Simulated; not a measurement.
The gradient vanishes at this geometry of Cl2Sb (charge +1), reached from a start meant as [SbCl2]+.

```xyz
3

Sb     1.3384     0.3624    -1.5195
Cl     0.4554    -0.0257     0.5109
Cl    -1.7938    -0.3368     1.0085
```
Charge +1, spin multiplicity 1.

Question: Is this stationary point a minimum or a saddle point for PBE/def2-TZVP with def2 ECPs, restricted? Give the evidence from the Hessian.

Answer: Minimum. Modes (cm⁻¹): 102, 246, 413. Another start of this set ends 3.43 eV lower at this level (the intended structure, SMILES [Cl][Sb+][Cl]; C2v).
